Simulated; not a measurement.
All-electron atom: At4+ in [Hg] 6p1 (the NIST ground configuration). All-electron calculation, scalar-relativistic Kohn-Sham, HCTH/407, spin-polarised, spherical densities, finite nucleus; open shells are filled with parallel spins first (spin-orbit coupling, left out, can overturn this in heavy ions); Fermi nuclear charge, rms radius 5.5391 fm. Program: a radial shooting solver on a logarithmic mesh with Libxc functionals.

Radial electron density D(r) = 4 pi r^2 rho(r):

| r (bohr) | D(r) (e/bohr) | spin D(r) |
|---|---|---|
| 0.000686 | 8.579 | -0.00000848 |
| 0.0007923 | 10.57 | -0.0000102 |
| 0.0009223 | 13.14 | -0.0000122 |
| 0.001065 | 16.08 | -0.0000143 |
| 0.00124 | 19.82 | -0.0000165 |
| 0.001444 | 24.30 | -0.0000184 |
| 0.001667 | 29.31 | -0.0000193 |
| 0.001941 | 35.50 | -0.0000185 |
| 0.002259 | 42.66 | -0.0000141 |
| 0.002609 | 50.35 | -0.00000417 |
| 0.003038 | 59.36 | 0.0000165 |
| 0.003508 | 68.61 | 0.0000519 |
| 0.004084 | 78.87 | 0.000116 |
| 0.004755 | 89.23 | 0.000223 |
| 0.005491 | 98.63 | 0.000387 |
| 0.006393 | 107.4 | 0.000657 |
| 0.007442 | 114.4 | 0.00107 |
| 0.008595 | 118.5 | 0.00167 |
| 0.01001 | 120.0 | 0.00257 |
| 0.01156 | 118.6 | 0.00378 |
| 0.01345 | 114.7 | 0.00552 |
| 0.01566 | 110.0 | 0.00779 |
| 0.01809 | 106.6 | 0.0104 |
| 0.02105 | 106.7 | 0.0135 |
| 0.02432 | 111.9 | 0.0163 |
| 0.02831 | 123.2 | 0.0185 |
| 0.03295 | 138.6 | 0.0189 |
| 0.03806 | 152.9 | 0.0169 |
| 0.04431 | 162.1 | 0.0118 |
| 0.05158 | 161.3 | 0.00452 |
| 0.05957 | 151.5 | -0.00188 |
| 0.06935 | 137.3 | -0.00421 |
| 0.08009 | 128.8 | 0.000894 |
| 0.09324 | 131.3 | 0.0137 |
| 0.1085 | 143.5 | 0.0277 |
| 0.1254 | 153.4 | 0.0326 |
| 0.1459 | 149.6 | 0.0229 |
| 0.1699 | 128.5 | 0.00493 |
| 0.1962 | 103.9 | -0.00154 |
| 0.2284 | 89.86 | 0.0168 |
| 0.2638 | 93.44 | 0.0476 |
| 0.3071 | 104.0 | 0.0611 |
| 0.3575 | 104.0 | 0.0354 |
| 0.4129 | 88.22 | 0.00104 |
| 0.4806 | 63.44 | 0.00955 |
| 0.5551 | 44.16 | 0.0764 |
| 0.6462 | 33.78 | 0.151 |
| 0.7523 | 30.06 | 0.143 |
| 0.8688 | 27.08 | 0.0490 |
| 1.011 | 21.88 | -0.0407 |
| 1.177 | 15.63 | 0.0111 |
| 1.36 | 10.46 | 0.222 |
| 1.583 | 6.550 | 0.512 |
| 1.828 | 4.106 | 0.696 |
| 2.128 | 2.378 | 0.684 |
| 2.478 | 1.236 | 0.489 |
| 2.862 | 0.5732 | 0.267 |
| 3.331 | 0.2046 | 0.109 |
| 3.878 | 0.05513 | 0.0362 |
| 4.479 | 0.01225 | 0.00969 |
| 5.214 | 0.001799 | 0.00160 |
| 6.022 | 0.0001981 | 0.000187 |

D(r) has 4 maxima, at r = 0.00993, 0.0472, 0.132, 0.333 bohr, and minima at 0.0196, 0.0840, 0.236 bohr, inside which lie 1.87, 10.96, 30.03 electrons.

Run time: the run behind this needed 0.44 s of wall time on one thread (processor not recorded).
